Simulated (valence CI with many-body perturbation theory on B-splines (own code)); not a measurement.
The numbers below are computed, except where a source is named.
Hyperfine factors and g values of Fr66+

Method: relativistic CI+MBPT: three valence electrons over a frozen Dirac-Fock core [Ar], a basis of 9 s, 9 p, 10 d, 8 f, 5 g, 3 h, 1 i functions for each j, with the one-electron correlation potential Σ1 (screened to all orders), the two-electron term Σ2, the three-electron term Σ3, Breit, model QED; selected single and double excitations, second order for the rest (own B-spline code, finite nucleus).

No measured spectrum was set against this ion. As an estimate, large intervals hold to a few tenths of a per cent, small ones and those within an open d or f shell to about a per cent. The list stops below the first excitations out of the core. Only levels of the ground parity were solved; by the run's estimate the other parity begins above the list, which can be wrong where configurations are misplaced.

A/g_I is the dipole constant over the nuclear g factor μ/I (μ in nuclear magnetons, uniformly magnetised nucleus), B/Q the quadrupole constant per barn. Both hold the static response of the core; the bare values leave it out. Large factors of s and p1/2 electrons are usually good to 5 to 10 %; those of open d and f shells near neutrality can be off by tens of per cent, and small factors of p3/2, d and f electrons come from cancelling terms and can be off by a factor of two or in sign, in half-filled shells by more. B is blank for J = 1/2, where it vanishes, and for nearly pure S terms. Energies count from the lowest level.

Levels are named by their leading jj configuration (3d3/2^4 stands for four electrons in 3d with j = 3/2), which in mixed levels can hold well under half, so a name can repeat and another be missing. Letters in brackets count levels of one name in rising energy.

```csv
Level,E (cm⁻¹),g,A/g_I (MHz),A/g_I bare,B/Q (MHz/b),B/Q bare
(3d3/2^3) J=3/2,0,0.744,194000,193000,-129000,-130000
(3d3/2^2 3d5/2) J=5/2 [a],1195300,1.052,109000,110000,-69400,-70000
(3d3/2^2 3d5/2) J=3/2,1254900,1.144,87700,88700,-18000,-18100
(3d3/2^2 3d5/2) J=9/2,1284800,1.016,125000,125000,145000,146000
(3d3/2^2 3d5/2) J=7/2,1294700,1.021,121000,122000,60100,60300
(3d3/2^2 3d5/2) J=1/2,1308700,1.765,-90300,-86200,,
(3d3/2^2 3d5/2) J=5/2 [b],1554700,1.196,74800,76100,226000,227000
```

Time and hardware: the calculation behind this took 27 s (wall time) on one thread of Arm Neoverse V2. The host was shared with other jobs.
